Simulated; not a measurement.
Species: Th L. Configuration: [Kr] 4d5.

Calculated with a radial shooting solver on a logarithmic mesh with Libxc functionals: Dirac Kohn-Sham, LB94 model potential, spin-unpolarised, spherical densities, finite nucleus; open shells fill j = l - 1/2 first; Fermi nuclear charge, rms radius 5.7848 fm.

Energy parts (hartree):
part                   energy
kinetic            30440.2177
electron-nucleus  -60057.3216
Hartree             5142.4360
(The LB94 potential has no energy functional, so no total or exchange-correlation energy is given.)

Orbitals (lengths in bohr, moments of r in powers of bohr; r(max) is where P^2 peaks):
| orbital | occ. | eigenvalue (hartree) | <r^2> | r(max) | small-component weight |
|---|---|---|---|---|---|
| 1s1/2 | 2 | -4132.817 | 0.0002780 | 0.008446 | 1.21e-01 |
| 2s1/2 | 2 | -839.9898 | 0.004103 | 0.05015 | 2.85e-02 |
| 2p1/2 | 2 | -813.9795 | 0.002834 | 0.03593 | 2.87e-02 |
| 2p3/2 | 4 | -686.8546 | 0.003997 | 0.04464 | 2.44e-02 |
| 3s1/2 | 2 | -276.2250 | 0.02605 | 0.1409 | 9.90e-03 |
| 3p1/2 | 2 | -264.3760 | 0.02338 | 0.1305 | 9.87e-03 |
| 3p3/2 | 4 | -234.6345 | 0.02913 | 0.1474 | 8.69e-03 |
| 3d3/2 | 4 | -215.6712 | 0.02184 | 0.1134 | 8.54e-03 |
| 3d5/2 | 6 | -209.5216 | 0.02336 | 0.1180 | 8.23e-03 |
| 4s1/2 | 2 | -125.5587 | 0.1062 | 0.3014 | 4.23e-03 |
| 4p1/2 | 2 | -120.2957 | 0.1037 | 0.2957 | 4.17e-03 |
| 4p3/2 | 4 | -110.8045 | 0.1224 | 0.3237 | 3.75e-03 |
| 4d3/2 | 4 | -102.5350 | 0.1143 | 0.3064 | 3.61e-03 |
| 4d5/2 | 1 | -100.5813 | 0.1194 | 0.3140 | 3.51e-03 |

The highest occupied level is 4d5/2 at -2737.0 eV. For comparison, the ionisation energy in NIST's Atomic Spectra Database is 2737 eV (theoretical). In exact Kohn-Sham theory the highest level is minus the ionisation energy, but local and semilocal functionals leave it too shallow, through self-interaction and a potential that decays too fast; potentials with the right tail come closer. The density falls to 0.001 e/bohr^3 at r = 0.88 bohr. Summed over all electrons, <r^2> = 1.959 bohr^2, which gives a Langevin (diamagnetic) susceptibility term of -1.55 x 10^-6 cm^3/mol. The electron density at the nucleus is 5.221e+06 e/bohr^3.

Beside tabulated values, note that spin-unpolarised runs miss the spin-polarisation part of the exchange energy of open shells.

The run behind this took 0.1 s of wall time on one thread (processor not recorded).
